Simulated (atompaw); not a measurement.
Building the PAW (atompaw) potential for Ru (PBE, scalar-relativistic).

```json
{
  "Element": "ruthenium",
  "Generator": "atompaw 4.2.0.5",
  "Type": "PAW",
  "Functional": "PBE",
  "Relativity": "scalar-relativistic",
  "Frozen core": "[Ar] 3d10",
  "Valence charge": "16",
  "Reference configuration": "4s2 4p6 4d5 5s0 5p0 (charge +3)",
  "Partial waves": "4s (bound): rc 1.35 bohr; 5s (bound, empty): rc 1.80 bohr; 4p (bound): rc 1.80 bohr; 5p (bound, empty): rc 1.80 bohr; 4d (bound): rc 1.80 bohr; 4d channel at -0.45 Ry: rc 1.80 bohr",
  "Local potential": "bessel scheme, radius 1.75 bohr",
  "Core correction": "smooth core density matched at 1.65 bohr",
  "Augmentation charge": "sinc compensation charge, radius 1.80 bohr; PAW radius 1.80 bohr; waves and projectors: custom polynom2 7 10 vanderbiltortho"
}
```

What the tests gave:

* Cutoffs needed: 25 Ry and 140 Ry (the cutoffs (Ry, on a coarse ladder) from which the occupation-weighted sum of valence levels, in a spherical-Bessel basis at the reference potential, stays within 10 and 1 mRy of its value at 400 Ry)
* Ghost test: no extra level below or beside the all-electron valence levels (s, p, d, f tested) (spherical-Bessel basis up to 400 Ry, 20 bohr box)
* Lowest eigenvalue of the overlap operator: 0.66 (s channel)
* Overlap eigenvalues printed by atompaw (projector basis): 0.479, 0.609, 1.85, 7.29, 22, 59.7
* Share of each valence orbital outside the PAW sphere: 4s 2 %, 5s 84 %, 4p 6 %, 5p 91 %, 4d 23 %

Generation and tests took about 1.5 s on one core of a shared server CPU.
